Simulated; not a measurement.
Question: All-electron atom: Hs14+ in [Hg] 5f8.25 6p5.75 (fractional occupations, a model configuration). Calculated with a radial shooting solver on a logarithmic mesh with Libxc functionals: Dirac Kohn-Sham, LDA (Slater exchange, Perdew-Zunger correlation), spin-unpolarised, spherical densities, finite nucleus; open shells are shared between the two j in proportion to 2j + 1; Fermi nuclear charge, rms radius 5.97 fm (estimated from 0.836 A^(1/3) + 0.57 fm). Some entries of the table are withheld. Estimate them.

orbital     occ.  eigenvalue (hartree)  <1/r> (bohr^-1)
1s1/2          2                   (1)            169.7
2s1/2          2             -1281.994            44.86
2p1/2          2                   (2)            45.26
2p3/2          4                   (3)            27.52
3s1/2          2                   (4)            15.88
3p1/2          2             -330.7068            15.88
3p3/2          4             -252.9884            11.15
3d3/2          4             -226.5714            11.06
3d5/2          6             -212.6750            10.30
4s1/2          2             -104.3813            6.787
4p1/2          2                   (5)            6.705
4p3/2          4                   (6)            5.087
4d3/2          4             -61.75416            4.922
4d5/2          6             -58.08399            4.652
4f5/2          6                   (7)            4.436
4f7/2          8                   (8)            4.335
5s1/2          2             -33.45967            3.147
5p1/2          2             -29.90416            3.047
5p3/2          4             -23.67339            2.428
5d3/2          4             -18.42035            2.238
5d5/2          6             -17.48755            2.131
6s1/2          2             -12.78155            1.493
6p1/2    1.91667             -11.41389            1.410
5f5/2    3.53571                   (9)            1.809
5f7/2    4.71429                  (10)            1.772
6p3/2    3.83333              -9.76079            1.176

Answer: 
(1) 1s1/2 eigenvalue (hartree): -6380.885
(2) 2p1/2 eigenvalue (hartree): -1247.463
(3) 2p3/2 eigenvalue (hartree): -923.2839
(4) 3s1/2 eigenvalue (hartree): -347.4570
(5) 4p1/2 eigenvalue (hartree): -96.29604
(6) 4p3/2 eigenvalue (hartree): -74.43676
(7) 4f5/2 eigenvalue (hartree): -41.40858
(8) 4f7/2 eigenvalue (hartree): -40.34291
(9) 5f5/2 eigenvalue (hartree): -11.25166
(10) 5f7/2 eigenvalue (hartree): -11.04649

Timing: the run behind this needed 0.12 s (wall time) on one thread (processor not recorded).
